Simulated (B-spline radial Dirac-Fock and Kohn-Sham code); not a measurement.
## Electron-impact ionisation of Fr

System: the free francium atom, configuration [Rn] 7s1.

Calculated with a radial B-spline solver, using the relativistic binary-encounter-Bethe (RBEB) model with Dirac-Fock orbital kinetic energies; direct ionisation only. For shells bound by less than 100 eV the term U + B of the denominator is divided by n when n is 3 or more, and by 2 for n = 1, 2 in singly charged ions. Excitation-autoionisation and multiple ionisation are left out; it is a semi-empirical estimate, least reliable for totals near the maximum.

Orbital inputs (open shells are filled statistically over j, and the NIST value is set on the highest orbital of the configuration average):

| subshell | N | B (eV) | source of B | U (eV) |
| --- | --- | --- | --- | --- |
| 1s | 2 | 101137.0 | tabulated edge | 147236.2 |
| 2s | 2 | 18639.0 | tabulated edge | 36042.6 |
| 2p1/2 | 2 | 17907.0 | tabulated edge | 35848.2 |
| 2p3/2 | 4 | 15031.0 | tabulated edge | 24250.4 |
| 3s | 2 | 4652.0 | tabulated edge | 11530.9 |
| 3p1/2 | 2 | 4327.0 | tabulated edge | 11345.6 |
| 3p3/2 | 4 | 3663.0 | tabulated edge | 8455.5 |
| 3d3/2 | 4 | 3136.0 | tabulated edge | 8246.9 |
| 3d5/2 | 6 | 3000.0 | tabulated edge | 7676.3 |
| 4s | 2 | 1153.0 | tabulated edge | 3853.9 |
| 4p1/2 | 2 | 980.0 | tabulated edge | 3698.2 |
| 4p3/2 | 4 | 810.0 | tabulated edge | 2857.1 |
| 4d3/2 | 4 | 603.0 | tabulated edge | 2608.6 |
| 4d5/2 | 6 | 577.0 | tabulated edge | 2439.1 |
| 4f5/2 | 6 | 268.0 | tabulated edge | 2050.7 |
| 4f7/2 | 8 | 268.0 | tabulated edge | 1993.8 |
| 5s | 2 | 234.0 | tabulated edge | 1063.6 |
| 5p1/2 | 2 | 193.7 | Dirac-Fock −ε | 954.7 |
| 5p3/2 | 4 | 157.0 | Dirac-Fock −ε | 736.6 |
| 5d3/2 | 4 | 72.12 | Dirac-Fock −ε | 543.0 |
| 5d5/2 | 6 | 66.86 | Dirac-Fock −ε | 502.3 |
| 6s | 2 | 36.76 | Dirac-Fock −ε | 206.0 |
| 6p1/2 | 2 | 20.68 | Dirac-Fock −ε | 156.1 |
| 6p3/2 | 4 | 15.42 | Dirac-Fock −ε | 109.7 |
| 7s | 1 | 4.07 | NIST ionisation energy | 15.02 |

Q: What cross sections does the model give, and where is the maximum?

A: On this grid the total peaks at 30 eV with 9.80 × 10⁻¹⁶ cm², about 7.4 times the lowest threshold.

| T (eV) | total (b) | K shell (b) | L shell (b) | M shell (b) | N shell (b) | O shell (b) | P shell (b) | Q shell (b) |
| --- | --- | --- | --- | --- | --- | --- | --- | --- |
| 10 | 8.89e+08 | – | – | – | – | – | – | 8.89e+08 |
| 15 | 9.51e+08 | – | – | – | – | – | – | 9.51e+08 |
| 20 | 9.77e+08 | – | – | – | – | – | 6.96e+07 | 9.08e+08 |
| 30 | 9.80e+08 | – | – | – | – | – | 1.95e+08 | 7.85e+08 |
| 40 | 9.37e+08 | – | – | – | – | – | 2.57e+08 | 6.80e+08 |
| 50 | 8.88e+08 | – | – | – | – | – | 2.89e+08 | 5.99e+08 |
| 70 | 7.91e+08 | – | – | – | – | 778000 | 3.06e+08 | 4.84e+08 |
| 100 | 6.83e+08 | – | – | – | – | 1.13e+07 | 2.93e+08 | 3.79e+08 |
| 150 | 5.58e+08 | – | – | – | – | 2.14e+07 | 2.56e+08 | 2.81e+08 |
| 200 | 4.74e+08 | – | – | – | – | 2.57e+07 | 2.24e+08 | 2.25e+08 |
| 300 | 3.69e+08 | – | – | – | 85600 | 2.79e+07 | 1.78e+08 | 1.63e+08 |
| 500 | 2.60e+08 | – | – | – | 574000 | 2.61e+07 | 1.27e+08 | 1.07e+08 |
| 1000 | 1.56e+08 | – | – | – | 1.22e+06 | 1.97e+07 | 7.58e+07 | 5.96e+07 |
| 2000 | 9.12e+07 | – | – | – | 1.56e+06 | 1.32e+07 | 4.36e+07 | 3.28e+07 |
| 3000 | 6.59e+07 | – | – | – | 1.55e+06 | 1.01e+07 | 3.12e+07 | 2.30e+07 |
| 5000 | 4.34e+07 | – | – | 5820 | 1.39e+06 | 6.96e+06 | 2.03e+07 | 1.47e+07 |
| 10000 | 2.45e+07 | – | – | 13800 | 1.02e+06 | 4.09e+06 | 1.13e+07 | 8.04e+06 |
| 15000 | 1.75e+07 | – | – | 15600 | 814000 | 2.97e+06 | 8.02e+06 | 5.66e+06 |
| 20000 | 1.38e+07 | – | 62.7 | 15800 | 681000 | 2.36e+06 | 6.30e+06 | 4.42e+06 |
| 30000 | 9.90e+06 | – | 190 | 14800 | 521000 | 1.71e+06 | 4.51e+06 | 3.14e+06 |
| 50000 | 6.61e+06 | – | 302 | 12600 | 369000 | 1.16e+06 | 3.00e+06 | 2.07e+06 |
| 100000 | 4.00e+06 | – | 351 | 9390 | 235000 | 707000 | 1.81e+06 | 1.24e+06 |
| 200000 | 2.64e+06 | 1.54 | 338 | 7060 | 160000 | 470000 | 1.19e+06 | 809000 |
| 300000 | 2.19e+06 | 2.55 | 327 | 6190 | 135000 | 392000 | 984000 | 668000 |
| 1e+06 | 1.67e+06 | 5.44 | 336 | 5350 | 108000 | 304000 | 750000 | 502000 |
